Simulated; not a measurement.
Rn IV, 83 electrons, occupied as [Hg] 6p1 6d2 (not the ground configuration). Calculated with a radial shooting solver on a logarithmic mesh with Libxc functionals: scalar-relativistic Kohn-Sham, BLYP, spin-unpolarised, spherical densities, point nucleus.

Unscreened Slater integrals over Kohn-Sham orbitals (hartree).

| integral | value |
|---|---|
| F0(6d,6d) | 0.30323 |
| F2(6d,6d) | 0.16550 |
| F4(6d,6d) | 0.11249 |
| F0(6d,6p) | 0.34523 |
| F2(6d,6p) | 0.16796 |
| G1(6d,6p) | 0.17793 |
| G3(6d,6p) | 0.11357 |
| F0(6d,6s) | 0.36000 |
| G2(6d,6s) | 0.087401 |
| F0(6d,5d) | 0.38360 |
| F2(6d,5d) | 0.090371 |
| F4(6d,5d) | 0.039960 |
| G0(6d,5d) | 0.018388 |
| G2(6d,5d) | 0.024000 |
| G4(6d,5d) | 0.020304 |
| F0(6p,6p) | 0.42624 |
| F2(6p,6p) | 0.23468 |
| F0(6p,6s) | 0.46224 |
| G1(6p,6s) | 0.29222 |
| F0(6p,5d) | 0.51678 |
| F2(6p,5d) | 0.17627 |
| G1(6p,5d) | 0.059978 |
| G3(6p,5d) | 0.054991 |
| F0(6s,6s) | 0.51475 |
| F0(6s,5d) | 0.60357 |
| G2(6s,5d) | 0.11696 |
| F0(5d,5d) | 0.84521 |
| F2(5d,5d) | 0.44750 |
| F4(5d,5d) | 0.30246 |

Derived for the open shells (J is the average intra-shell exchange parameter used in DFT+U). 6p: J = F2/5 = 0.04694 hartree. 6d: Racah B = F2/49 - 5 F4/441 = 0.002102 hartree, C = 35 F4/441 = 0.008928 hartree, C/B = 4.25, F4/F2 = 0.680, J = (F2 + F4)/14 = 0.01986 hartree.

Cost: the calculation behind this took 0.18 s (wall time) on one thread of Arm Neoverse V2. The host was shared with other jobs.
